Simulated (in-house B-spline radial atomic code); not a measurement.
Successive ionisation energies of californium; each step leads to the configuration of the next row (after the last: bare). NIST's values go from ground level to ground level; the uncertainty of those that are theory runs from under 0.1 % in few-electron ions to several per cent in heavy many-electron ones. Computed with a radial B-spline atomic code at the basis-set limit: non-relativistic Hartree-Fock, average of the configuration, point nuclei.

This level leaves out relativity, spin-orbit splitting included, which matters for heavy ions.

| ion | configuration | ionisation energy (eV) | tabulated value (eV) | computed minus tabulated (eV) | highest orbital | largest mean radius (bohr) |
| --- | --- | --- | --- | --- | --- | --- |
| Cf82+ | [Ne] 3s2 3p4 | 11296.0 | 11650 | -354 | 3p | 0.14858 |
| Cf83+ | [Ne] 3s2 3p3 | 11463.1 | 11820 | -357 | 3p | 0.14818 |
| Cf84+ | [Ne] 3s2 3p2 | 11631.0 | 13450 | -1819 | 3p | 0.14779 |
| Cf85+ | [Ne] 3s2 3p1 | 11799.7 | 13660 | -1860 | 3p | 0.14739 |
| Cf86+ | [Ne] 3s2 | 12119.4 | 14080 | -1961 | 3s | 0.147 |
| Cf87+ | [Ne] 3s1 | 12285.5 | 14280 | -1994 | 3s | 0.14657 |
| Cf88+ | [He] 2s2 2p6 | 28421.5 | 29000 | -579 | 2p | 0.06335 |
| Cf89+ | [He] 2s2 2p5 | 28862.8 | 29500 | -637 | 2p | 0.063153 |
| Cf90+ | [He] 2s2 2p4 | 29306.9 | 30000 | -693 | 2p | 0.062958 |
| Cf91+ | [He] 2s2 2p3 | 29753.8 | 30500 | -746 | 2p | 0.062764 |
| Cf92+ | [He] 2s2 2p2 | 30203.5 | 36500 | -6296 | 2p | 0.06257 |
| Cf93+ | [He] 2s2 2p1 | 30656.0 | 37100 | -6444 | 2p | 0.062378 |
| Cf94+ | [He] 2s2 | 31217.7 | 37900 | -6682 | 2s | 0.062187 |
| Cf95+ | [He] 2s1 | 31613.1 | 38443.5 | -6830 | 2s | 0.062011 |
| Cf96+ | 1s2 | 129005.4 | 150593 | -21588 | 1s | 0.015365 |
| Cf97+ | 1s1 | 130669.1 | 153124 | -22455 | 1s | 0.015306 |

Where is the largest jump?

From Cf95+ to Cf96+, by a factor of 4.08 (31613 to 129010 eV); the highest orbital goes from 2s to 1s.

Run times: 16 timed runs behind this took 0.01 to 0.04 s of wall time each (median 0.03 s), on one thread (processor not recorded).
